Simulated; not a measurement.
Species: Cm5+. Configuration: [Xe] 4f14 5d10 5f6 6s1 6p6 (not the ground configuration).

Calculated with a radial shooting solver on a logarithmic mesh with Libxc functionals: scalar-relativistic Kohn-Sham, LDA (Slater exchange, Perdew-Wang correlation), spin-polarised, spherical densities, finite nucleus; open shells are filled with parallel spins first (spin-orbit coupling, left out, can overturn this in heavy ions); Fermi nuclear charge, rms radius 5.8153 fm.

Energy parts (eV):
part                       energy
total                  -848388.47
kinetic                1014839.68
electron-nucleus      -2158219.44
Hartree                 308403.22
exchange-correlation    -13411.92

Orbitals (lengths in bohr, moments of r in powers of bohr; <r^-3> diverges for s and p1/2):
orbital	occ.	eigenvalue (eV)	<r^4>	<r^-3>
1s up	1	-128667.4	1.561e-07	-
1s down	1	-128667.3	1.561e-07	-
2s up	1	-24511.67	0.00002091	-
2s down	1	-24511.57	0.00002091	-
2p up	3	-20079.96	0.00001986	57000
2p down	3	-20079.86	0.00001986	57000
3s up	1	-6320.316	0.0007358	-
3s down	1	-6319.475	0.0007357	-
3p up	3	-5102.166	0.0009055	14060
3p down	3	-5101.295	0.0009054	14060
3d up	5	-4109.071	0.0007028	1501
3d down	5	-4108.356	0.0007026	1502
4s up	1	-1695.363	0.01455	-
4s down	1	-1694.702	0.01454	-
4p up	3	-1297.836	0.02062	3783
4p down	3	-1297.209	0.02061	3783
4d up	5	-920.5474	0.02556	371.4
4d down	5	-919.8591	0.02551	371.5
4f up	7	-529.2861	0.02742	84.57
4f down	7	-528.3633	0.02730	84.60
5s up	1	-432.6304	0.2468	-
5s down	1	-429.8820	0.2443	-
5p up	3	-306.6305	0.4100	946.1
5p down	3	-303.2104	0.4052	954.8
5d up	5	-180.1175	0.7914	77.47
5d down	5	-176.0619	0.7840	78.40
6s up	1	-112.0371	4.957	-
6s down	0	-107.9054	5.182	-
6p up	3	-79.0300	10.22	182.2
6p down	3	-75.8531	11.00	172.2
5f up	6	-63.8681	3.676	9.803
5f down	0	-59.5940	4.043	9.713

The highest occupied level is 5f up at -63.868 eV. The configuration is held as typed, so some empty levels lie below it. Summed over all electrons, <r^2> = 42.65 bohr^2, which gives a Langevin (diamagnetic) susceptibility term of -33.8 x 10^-6 cm^3/mol.

The run behind this needed 0.38 s (wall time) on one thread (processor not recorded).
